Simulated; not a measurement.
One change: `C[C](=O)[GaH2]` becomes `CC(=O)O`.

PBE0-D4/def2-TZVP geometries, multiplicity 1. Each molecule was computed in one conformer, which needn't be the lowest.

Scalar relativity is left out up to krypton.

```tsv
property	`C[C](=O)[GaH2]`
LUMO energy (PBE0/def2-TZVPP) / eV	-1.42
ideal-gas entropy at 298 K and 1 bar (rigid rotor, harmonic PBE0-D4/def2-TZVP) / J/(mol·K)	336
size of the dipole moment (PBE/def2-TZVPP) / D	2.54
HOMO energy (PBE0/def2-TZVPP) / eV	-6.59
size of the dipole moment (B3LYP/def2-TZVPP) / D	2.70
zero-point energy (PBE0-D4/def2-TZVP) / kJ/mol	154.0
```

Q: What does the change do to each property? (Estimate.)

A: the program gave:
| property | `CC(=O)O` | shift |
| --- | --- | --- |
| LUMO energy (PBE0/def2-TZVPP) / eV | 0.25 | 1.67 |
| ideal-gas entropy at 298 K and 1 bar (rigid rotor, harmonic PBE0-D4/def2-TZVP) / J/(mol·K) | 288 | -48 |
| size of the dipole moment (PBE/def2-TZVPP) / D | 1.69 | -0.85 |
| HOMO energy (PBE0/def2-TZVPP) / eV | -8.12 | -1.53 |
| size of the dipole moment (B3LYP/def2-TZVPP) / D | 1.75 | -0.95 |
| zero-point energy (PBE0-D4/def2-TZVP) / kJ/mol | 162.9 | 8.9 |

With PBE0 the HOMO falls by 1.53 eV and the LUMO rises by 1.67 eV, so the gap widens by about 3.20 eV. PBE moves the HOMO by -1.07 eV and ωB97M-V by -1.75 eV. The zero-point energy changes by 8.9 kJ/mol with -3 modes. Dipoles are sizes alone; their direction can turn.

B3LYP here is the variant with VWN-RPA as its local correlation; programs differ in this.

Positive LUMOs are unbound, so they and the gaps depend on the basis.

Wall times of runs on species here (8 to 9 atoms): PBE0-D4/def2-TZVPP single point (2 runs), 1.1 to 3.8 s each; B97M-V/def2-TZVPP single point (2 runs), 3.1 to 13 s each; wB97M-V/def2-TZVPP single point (2 runs), 3.6 to 15 s each; PBE0-D4/def2-TZVP relaxation (2 runs), 22 s to 1.7 min each; PBE0-D4/def2-TZVP vibrational analysis (2 runs), 43 s to 2.6 min each. They ran on 2 threads of Arm Neoverse V2 (where recorded). Some hosts were shared, so the times are rough. The program was a development build.
